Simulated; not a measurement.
A made-up structure of C3H4Si, closed shell:

| atom | x (Å) | y (Å) | z (Å) |
| --- | --- | --- | --- |
| C1 | 0.0142 | 2.2339 | -0.3783 |
| C2 | 0.2873 | 1.0966 | -0.0788 |
| C3 | -0.4496 | -1.5697 | 0.0981 |
| Si4 | 0.6026 | -0.2238 | 0.2685 |
| H5 | -0.2241 | 3.2364 | -0.6418 |
| H6 | 1.8974 | -0.4569 | 0.8028 |
| H7 | -1.4317 | -1.4844 | -0.2915 |
| H8 | -0.1326 | -2.5394 | 0.3858 |

It is relaxed with PBE-D4/def2-SVP and then PBE0-D4/def2-TZVP. Atoms count as bonded within 1.22 times the sum of their covalent radii (H–H: 0.88 Å). The end point is not checked to be a true minimum.

Problem. Does its bonding change? (Judge from chemistry; the calculation decides.)

Solution. By the calculation: No: no bond forms or breaks.

Where it ends: The first stage lowers the energy by 4.02 eV in 7 steps. It ends as C₃H₄Si (C#C[SiH]=C):
C1  (-0.011, 2.443, -0.424)
C2  (0.235, 1.298, -0.133)
C3  (-0.446, -1.691, 0.120)
Si4  (0.638, -0.399, 0.312)
H5  (-0.234, 3.453, -0.683)
H6  (1.999, -0.552, 0.858)
H7  (-1.443, -1.557, -0.283)
H8  (-0.174, -2.702, 0.398)
(Å)

For scale, one of the runs: PBE0-D4/def2-TZVP relaxation, 154 basis functions, launched by `dft run in.yaml --threads 2 --pin off --events-out ev --progress --plain --max-ram 4352MiB`. The run took about 15 s on 2 CPU threads of an Arm Neoverse V2 (shared host).
